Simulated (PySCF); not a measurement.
**Electron correlation in Al+ (aluminium, charge +1)**

[Ne] 3s1 3d1, high-spin 3D determinant (an excited configuration). Calculation: PySCF 2.14, in aug-cc-pV(T+d)Z; no relativity, point nucleus. Frozen: [Ne]; 2 electrons correlated.

With two correlated electrons CCSD is exact within the correlated space (frozen core and kept virtual orbitals).

| level | correlation energy (mhartree) |
| --- | --- |
| CCSD | -7.80 |

Diagnostics: T1 = 0.0079, D1 = 0.0155, largest double amplitude 0.046.

Is a single reference adequate?

Yes: T1 lies below 0.03 and no double amplitude reaches 0.07.
